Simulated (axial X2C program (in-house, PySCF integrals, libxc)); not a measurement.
# Worked dissociation energy of BeRf: PBE0, spin-free

Computed with an in-house relativistic program for diatomic molecules. Spin-free means the one-electron spin-free X2C Hamiltonian. Basis: Rf dyall-cv3z [15s16p12d9f4g], Be dyall-cv3z [8s8p3d1f] (cores contracted in-house); Gaussian nuclei, density fitting, unrestricted open shells. Masses: Rf 267 u (mass number), Be 9.012 u.

Molecular state: M_S = 1, Λ = 0 (beyond evenly filled blocks: π+α, π-α).

- E(Rf) (2M_S = 2, M_L = 0): -38529.298950 hartree
- E(Be) (2M_S = 0, M_L = 0): -14.639214 hartree
- E(BeRf) at Re: -38543.979808 hartree
- ωe: 397.5 cm⁻¹
- ωexe: 3.57 cm⁻¹

(1) Work out De and D0.

One determinant describes the state; a PBE0 search over occupations chose it and may have missed a lower one. De is counted from the lowest determinant-based energies of the atoms at the same level, without counterpoise correction. Other states lie close and PBE0, whose exact exchange favours high spin, may order them wrongly; the determinant shown need not be the ground state. The nearest other spin-free determinant of the search, M_S = 1, Λ = 1, lies 0.48 eV up at the distance of the search. The determinant is spin-polarised beyond a pure state at some levels (its spin-free form has ⟨S²⟩ too high), which makes Re and μ there less reliable. Spin–orbit coupling changes these values markedly for this molecule (Re by over 0.02 Å or De by over 0.25 eV), so the spin-free numbers are a model.

Each atomic determinant is the lowest at this level and need not be a pure term. Totals compare only within one Hamiltonian and basis.

## Answers

(1) De = -38529.298950 + (-14.639214) − (-38543.979808) = 0.04164 hartree = 1.133 eV. The zero-point energy is ωe/2 − ωexe/4 = 198 cm⁻¹ = 0.025 eV, so D0 = 1.109 eV.

Time and hardware: the run behind this (2 atoms in its input) took 14 s of wall time on one thread of Intel Xeon 6975P-C (Granite Rapids). The host was shared, so the time is rough.
